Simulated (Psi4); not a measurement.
Input for Psi4:
```
memory 2 GB

molecule {
0 1
  B    -0.77307193    0.03810398   -0.00610888
  N     0.60276472   -0.02970970    0.00476310
  H    -1.38946287   -0.95786383   -0.02622734
  H    -1.28877919    1.08987185    0.00506365
  H     1.20319210    0.77796860    0.02194645
  H     1.12105659   -0.89252861   -0.00358004
}

set basis 6-311g**

energy('pbe')
print_variables()
```

Give the dipole moment at the level PBE/6-311G** in Psi4.

2.20 D

Predict the number of basis functions from PBE/6-311G**.

60

What is the computed total energy (PBE/6-311G**)?

-81.9389 Eh

Give the nuclear repulsion energy at the level PBE/6-311G**.

32.5355 Eh
